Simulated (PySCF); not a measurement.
Ligands exchanged one at a time, Ga C2H5-I. Isolated molecules, 0 K electronic values unless said otherwise. One relaxed conformer stands for each flexible species; it need not be the lowest. Strings in code marks are SMILES.

The four lowest singlet excitations (Tamm–Dancoff). These are PySCF 2.14.0 with PBE-D3(BJ)/def2-TZVP // PBE-D3(BJ)/def2-SVP values and carry that method's errors. Excitations are Tamm–Dancoff values on a coarser integration grid. The basis has no diffuse functions, so Rydberg states are missing or too high.

```tsv
state	energy (eV)	wavelength (nm)	oscillator strength
S1	4.06	306	0.000
S2	4.70	264	0.000
S3	4.81	258	0.038
S4	5.06	245	0.001
```

### Question
Name which member gives these states.
A) `[I][Ga]([I])[I]`
B) `C[CH2][Ga]([I])[CH2]C` (C–C–Ga–I torsion -3°, I–Ga–C–C torsion -5°)
C) `C[CH2][Ga]([CH2]C)[CH2]C`

### Answer
B, `C[CH2][Ga]([I])[CH2]C` (C–C–Ga–I torsion -3°, I–Ga–C–C torsion -5°)
